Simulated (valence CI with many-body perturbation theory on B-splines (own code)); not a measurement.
# Mt¹⁰³⁺: magnetic and hyperfine properties of the levels

Computed by relativistic CI+MBPT: four valence electrons over a frozen Dirac-Fock core [He], radial functions for each j: 11 s, 11 p, 10 d, 8 f, 5 g, 2 h, with the one-electron correlation potential Σ1 (screened to all orders), the two-electron term Σ2, the three-electron term Σ3, Breit, model QED; selected single and double excitations, second order for the rest, scaled by the run's own slope (own B-spline code, finite nucleus).

The last digits are not significant, and no measured levels were compared; by estimate large intervals hold to a few tenths of a per cent, small ones and those within an open d or f shell to about a per cent. Among the levels kept, up to 1400 cm⁻¹ of a level comes from second order outside the variational space, and about a tenth of that is noise between levels of different J, which matters for small intervals.

A/g_I is the dipole constant over the nuclear g factor μ/I (μ in nuclear magnetons, uniformly magnetised nucleus), B/Q the quadrupole constant per barn. Both hold the static response of the core; the bare values leave it out. Large factors of s and p1/2 electrons are usually good to 5 to 10 %; those of open d and f shells near neutrality can be off by tens of per cent, and small factors of p3/2, d and f electrons come from cancelling terms and can be off by a factor of two or in sign, in half-filled shells by more. B is blank for J = 1/2, where it vanishes, and for nearly pure S terms. Energies count from the lowest level. Levels with J = 0 are left out.

Levels are named by their leading jj configuration (3d3/2^4 stands for four electrons in 3d with j = 3/2), which in mixed levels can hold well under half, so a name can repeat and another be missing. Letters in brackets count levels of one name in rising energy.

```tsv
Level	E (eV)	g	A/g_I (MHz)	A/g_I bare	B/Q (MHz/b)	B/Q bare
(2s^2 2p1/2 2p3/2) J=1	9634	1.431	-1.74e+07	-1.73e+07	3360000	3360000
(2s^2 2p1/2 2p3/2) J=2	9645	1.074	2.35e+07	2.35e+07	6580000	6590000
(2s 2p1/2^2 2p3/2) J=2	10186	1.415	5.51e+07	5.46e+07	6620000	6620000
(2s 2p1/2^2 2p3/2) J=1	10345	1.091	-4.91e+07	-4.84e+07	3520000	3520000
(2s^2 2p3/2^2) J=2	19392	1.250	3090000	3150000	132000	132000
(2s 2p1/2 2p3/2^2) J=2 [a]	19800	1.505	3.51e+07	3.48e+07	416000	416000
(2s 2p1/2 2p3/2^2) J=3	19838	1.236	5.16e+07	5.13e+07	-15000	-15100
(2s 2p1/2 2p3/2^2) J=2 [b]	20021	0.990	-4830000	-4520000	-294000	-294000
(2s 2p1/2 2p3/2^2) J=1 [a]	20024	1.271	-6.06e+07	-5.99e+07	-1860000	-1860000
(2s 2p1/2 2p3/2^2) J=1 [b]	20029	1.209	1.39e+08	1.38e+08	1510000	1510000
(2p1/2^2 2p3/2^2) J=2	20607	1.254	2910000	3060000	129000	129000
(2s^2 2p1/2 3s) J=1	28131	1.242	7.34e+07	7.31e+07	-29900	-29900
(2s^2 2p1/2 3p1/2) J=1	28275	0.574	5.59e+07	5.58e+07	-6730	-6740
(2s 2p1/2^2 3s) J=1	28653	1.921	1.37e+08	1.35e+08	5140	5140
(2s 2p1/2^2 3p1/2) J=1	28820	1.252	1.19e+08	1.18e+08	-9120	-9130
(2s 2p3/2^3) J=2	29678	1.401	5.56e+07	5.52e+07	-6800000	-6810000
(2s 2p3/2^3) J=1	29836	1.100	-4.96e+07	-4.90e+07	-3200000	-3200000
(2p1/2 2p3/2^3) J=1	30319	1.431	-1.77e+07	-1.75e+07	-3360000	-3370000
(2p1/2 2p3/2^3) J=2	30329	1.071	2.36e+07	2.36e+07	-6850000	-6860000
(2s^2 2p1/2 3p3/2) J=2	31169	1.107	2.21e+07	2.20e+07	2230000	2230000
(2s^2 2p1/2 3p3/2) J=1	31173	1.488	-2.01e+07	-2.00e+07	1120000	1120000
(2s^2 2p1/2 3d3/2) J=2	31274	0.706	2.18e+07	2.17e+07	434000	435000
(2s^2 2p1/2 3d3/2) J=1	31302	0.820	-2.07e+07	-2.06e+07	216000	217000
(2s 2p1/2^2 3p3/2) J=2	31694	1.445	5.33e+07	5.29e+07	2210000	2210000
(2s 2p1/2^2 3p3/2) J=1	31710	1.148	-5.18e+07	-5.13e+07	1130000	1130000
(2s 2p1/2^2 3d3/2) J=1	31803	0.480	-5.24e+07	-5.19e+07	209000	210000
(2s 2p1/2^2 3d3/2) J=2	31805	1.049	5.35e+07	5.29e+07	413000	415000
(2s^2 2p1/2 3d5/2) J=3	31887	1.062	1.44e+07	1.44e+07	392000	393000
(2s^2 2p1/2 3d5/2) J=2	31887	1.274	-1.36e+07	-1.36e+07	339000	340000
(2s 2p1/2^2 3d5/2) J=3	32399	1.288	3.56e+07	3.52e+07	386000	388000
(2s 2p1/2^2 3d5/2) J=2	32423	1.043	-3.51e+07	-3.48e+07	310000	311000
```

Run time: the calculation behind this took 1.7 min (wall time) on one thread of Arm Neoverse V1. The host was shared with other jobs, which can slow a run.
